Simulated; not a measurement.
The numbers below are computed, except where a source is named.
Task: Species: Fm I. Configuration: [Rn] 5f12 7s2. Code: a radial shooting solver on a logarithmic mesh with Libxc functionals. Model: Dirac Kohn-Sham, PBE, spin-unpolarised, spherical densities, point nucleus; open shells are shared between the two j in proportion to 2j + 1; speed of light set to 171.295 atomic units (1.25 times the physical value, a model run).

Spin-orbit splittings of the eigenvalues, e(l+1/2) - e(l-1/2), with zeta = 2 splitting/(2l+1) and mean radii in bohr:

| shell | occ. | splitting (eV) | zeta (eV) | <r> j=l-1/2 | <r> j=l+1/2 |
|---|---|---|---|---|---|
| 2p | 6 | 3156 | 2104 | 0.04486 | 0.05167 |
| 3p | 6 | 737.3 | 491.6 | 0.1314 | 0.1434 |
| 3d | 10 | 167.0 | 66.80 | 0.1233 | 0.1270 |
| 4p | 6 | 199.4 | 132.9 | 0.2958 | 0.3186 |
| 4d | 10 | 41.73 | 16.69 | 0.3121 | 0.3191 |
| 4f | 14 | 12.09 | 3.455 | 0.3012 | 0.3046 |
| 5p | 6 | 51.33 | 34.22 | 0.6240 | 0.6724 |
| 5d | 10 | 9.009 | 3.604 | 0.7344 | 0.7520 |
| 5f | 12 | 1.346 | 0.3846 | 1.068 | 1.094 |
| 6p | 6 | 7.383 | 4.922 | 1.533 | 1.709 |
| 6d | 0 | ? | ? | 3.540 | 3.859 |
| 7p | 0 | 0.3242 | 0.2161 | 5.745 | 6.416 |

Estimate the 6d splitting.

Result: 0.2859 eV (zeta = 0.1144 eV).

Time and hardware: the calculation behind this took 0.36 s of wall time on one thread of Intel Xeon Platinum 8259CL. The host was shared, so the time is rough.
